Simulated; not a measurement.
Exchange energies: the exact (Fock) value of the Kohn-Sham orbitals and density-functional approximations, in hartree. Species: Zn [Ar] 3d10 4s2; Al+ [Ne] 3s2; P4+ [Ne] 3s1. All-electron calculation, non-relativistic Kohn-Sham, r2SCAN, spin-polarised, spherical densities, point nucleus; meta-GGA in the generalised Kohn-Sham scheme. Program: a radial shooting solver on a logarithmic mesh with Libxc functionals. Every spin shell is full or empty, so the densities are truly spherical. Functionals are evaluated on that one density, not self-consistently.

| functional | Zn | Al+ | P4+ |
|---|---|---|---|
| exact | -69.4940 | -17.8744 | -21.3189 |
| LDA | -65.571 | -16.364 | -19.528 |
| PBE | -69.452 | -17.792 | -21.183 |
| OPTX | -70.206 | -17.879 | -21.316 |
| WC | -69.003 | -17.579 | -20.946 |
| SOGGA | -67.846 | -17.220 | -20.522 |
| G96 | -69.940 | -17.895 | -21.332 |
| EV93 | -69.876 | -18.183 | -21.619 |
| APBE | -70.083 | -18.008 | -21.433 |
| revTPSS | -69.202 | -17.824 | -21.227 |
| SCAN | -69.837 | -17.927 | -21.376 |

Timing: 3 timed runs behind this needed 0.17 to 0.26 s of wall time each, on one thread (processor not recorded).
